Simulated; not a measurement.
Reaction (substitution at a C–Si bond): `CC[SiH2][SnH3]` + `[OH][InH][Cl]` → `CC[O][InH][Cl]` + `[SiH3][SnH3]`

Calculated with an electronic-structure code (gas phase, PBE0-D4/def2-TZVP geometries, no zero-point term in ΔE). CCSD(T)/CBS is the MP2 limit (def2-TZVPP, def2-QZVPP) plus CCSD(T) − MP2 in def2-TZVPP, frozen cores. DFT in def2-TZVPP. B3LYP here is the variant with VWN-RPA as its local correlation; programs differ in this. def2 core potentials past Kr. For In, Sn outer-core shells are correlated without core-valence functions, which leaves a few kJ/mol of doubt a bond. Each species was taken in one conformer, which may not be the lowest.

CCSD(T)/CBS gives +75.6 kJ/mol.

(1) Another level gave +72.2 kJ/mol. Which?
A. HF/def2-TZVPP
B. MP2/def2-TZVPP
C. B3LYP/def2-TZVPP
D. r2SCAN-D4/def2-TZVPP

Largest T1 diagnostic among the species: 0.015.

Results:

(1) D. r2SCAN-D4 72.2, MP2/def2-TZVPP 79.9, HF/def2-TZVPP 61.0, B3LYP 66.8 kJ/mol.

In def2-TZVPP, CCSD(T) changes the Hartree–Fock value by +10.3 kJ/mol (the triples alone add +0.2 kJ/mol) and MP2 changes it by +18.9 kJ/mol.

CCSD(T)/CBS has its own doubt, a few kJ/mol and more with outer-core shells, so smaller differences from it don't rank the levels.

Wall times of runs on species here: PBE0-D4/def2-TZVP vibrational analysis (3 runs), 59 s to 2.2 min each. They ran on 2 to 4 threads of Intel Xeon 6975P-C (where recorded). Some shared hosts; development build.
